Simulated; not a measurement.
Cost and result for the atomization energy of C4H8BN, SMILES `BC(C)N=C=C` (14 atoms, 13 bonds).

```xyz
14

B    -1.124   -0.538   -1.483
C     0.076   -0.266   -0.526
C     1.170    0.321   -1.436
N    -0.232    0.694    0.523
C    -0.302    0.420    1.701
C    -0.397    0.202    2.988
H    -1.049   -1.465   -2.235
H    -2.065    0.196   -1.523
H     0.458   -1.204   -0.096
H     1.458   -0.394   -2.209
H     0.831    1.243   -1.915
H     2.052    0.563   -0.840
H     0.470    0.307    3.626
H    -1.345   -0.080    3.426
```

Charge 0, multiplicity 1. The geometry is a stationary point of PBE0-D4/def2-TZVP. It is one conformer, not always the lowest. Program: an electronic-structure code. All runs use 4 threads of an Arm Neoverse V2 on a shared host. Times are those of one run each, without the atoms' runs, and a repeat can differ threefold. Electronic energies, without spin–orbit coupling; frozen cores. CCSD(T)/CBS adds CCSD(T) − MP2 in def2-TZVPP to the MP2 limit, and its time is that of the two runs behind it. T1 = 0.013. B3LYP takes the VWN-RPA correlation (the form of Gaussian; ORCA's B3LYP/G).

CCSD(T)/CBS is a level of theory with its own doubt, some kJ/mol a heavy atom from the limit and from the frozen cores, so smaller differences don't rank the functionals.

```json
{"level": "B3LYP-D4/def2-TZVPP (with forces)", "functions": "298", "atomization (kJ/mol)": "5660.8", "difference from CCSD(T)/CBS": "62.6", "per bond": "4.8"}
{"level": "CCSD(T)/def2-TZVPP", "functions": "298", "atomization (kJ/mol)": "5465.7", "difference from CCSD(T)/CBS": "-132.5", "per bond": "-10.2"}
{"level": "PBE0-D4/def2-TZVPP", "functions": "298", "atomization (kJ/mol)": "5686.7", "difference from CCSD(T)/CBS": "88.5", "per bond": "6.8"}
{"level": "B2PLYP/def2-TZVPP", "functions": "298", "atomization (kJ/mol)": "5592.1", "difference from CCSD(T)/CBS": "-6.1", "per bond": "-0.5"}
{"level": "PBE-D4/def2-TZVPP (with forces)", "functions": "298", "atomization (kJ/mol)": "5799.3", "difference from CCSD(T)/CBS": "201.1", "per bond": "15.5"}
{"level": "MP2/def2-QZVPP", "functions": "582", "atomization (kJ/mol)": "5643.3", "difference from CCSD(T)/CBS": "45.1", "per bond": "3.5"}
{"level": "ωB97X-V/def2-TZVPP", "functions": "298", "atomization (kJ/mol)": "5634.7", "difference from CCSD(T)/CBS": "36.5", "per bond": "2.8"}
{"level": "CCSD(T)/CBS(def2)", "functions": "–", "atomization (kJ/mol)": "5598.2", "difference from CCSD(T)/CBS": "0.0", "per bond": "0.0"}
{"level": "r2SCAN-D4/def2-TZVPP (with forces)", "functions": "298", "atomization (kJ/mol)": "5654.0", "difference from CCSD(T)/CBS": "55.8", "per bond": "4.3"}
{"level": "ωB97M-V/def2-TZVPP (with forces)", "functions": "298", "atomization (kJ/mol)": "5649.1", "difference from CCSD(T)/CBS": "50.9", "per bond": "3.9"}
```

**Question.** Order the runs by time, with rough figures. (Estimate.)

**Answer.** The program gave: PBE-D4/def2-TZVPP (with forces) 3 s; PBE0-D4/def2-TZVPP 3.3 s; r2SCAN-D4/def2-TZVPP (with forces) 5.5 s; B3LYP-D4/def2-TZVPP (with forces) 6 s; B2PLYP/def2-TZVPP 7 s; ωB97X-V/def2-TZVPP 8.5 s; ωB97M-V/def2-TZVPP (with forces) 13 s; MP2/def2-QZVPP 29 s; CCSD(T)/def2-TZVPP 14 min; CCSD(T)/CBS(def2) 14 min.

The D4 term adds +41.2 kJ/mol with B3LYP and +21.9 kJ/mol with PBE0; it sums over pairs of atoms, weighted by their polarisabilities, and B3LYP, whose exchange is more repulsive, gets the larger term. In def2-TZVPP, CCSD(T) changes the Hartree–Fock value by +1344.1 kJ/mol (the triples alone add +88.9 kJ/mol) and MP2 changes it by +1443.6 kJ/mol; breaking electron pairs costs correlation energy, which Hartree–Fock lacks. From PBE to PBE0 (25 % exact exchange), in def2-TZVPP and without D4, the atomization energy moves by −108.5 kJ/mol: exact exchange takes away binding that semilocal exchange gives to molecules.
